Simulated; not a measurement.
Reaction (ligand exchange at the Si–N bond): `O=C(S)N[SiH3]` + `[OH][GeH]([OH])[OH]` → `[OH][GeH]([OH])[O][SiH3]` + `NC(=O)S`

Computed with an electronic-structure code on PBE0-D4/def2-TZVP structures; ΔE is electronic, products minus reactants. CBS: MP2 limit from def2 TZ/QZ plus the TZ coupled-cluster correction, frozen cores. For Ge outer-core shells are correlated without core-valence functions, which leaves a few kJ/mol of doubt a bond. Scalar relativity is left out up to krypton. One conformer a species, not always the lowest.

```
                   species  MP2/def2-TZVPP energy (Eh)
           `O=C(S)N[SiH3]`                  -857.58152
     `[OH][GeH]([OH])[OH]`                 -2303.46262
`[OH][GeH]([OH])[O][SiH3]`                 -2593.73241
                 `NC(=O)S`                  -567.32918
```

Work out ΔE.

ΔE = (-2593.73241) + (-567.32918) − (-857.58152) − (-2303.46262) = -0.01745 Eh = -45.8 kJ/mol. CCSD(T)/CBS gives -46.0 kJ/mol.

Largest T1 diagnostic among the species: 0.015.

From PBE to PBE0 (25 % exact exchange), in def2-TZVPP and without D4, ΔE moves by −3.2 kJ/mol. In def2-TZVPP, CCSD(T) changes the Hartree–Fock value by +15.8 kJ/mol (the triples alone add +2.4 kJ/mol) and MP2 changes it by +16.4 kJ/mol.

Wall-clock times of runs on species here (7 to 11 atoms): PBE0-D4/def2-TZVPP single point (4 runs), 2.1 to 6 s each on 2 to 4 threads; PBE0-D4/def2-TZVP vibrational analysis (2 runs), 62 s to 1.7 min each on 2 threads. They ran on various AMD EPYC and Arm Neoverse processors (where recorded). Some hosts were shared, so the times are rough. The program was a development build.
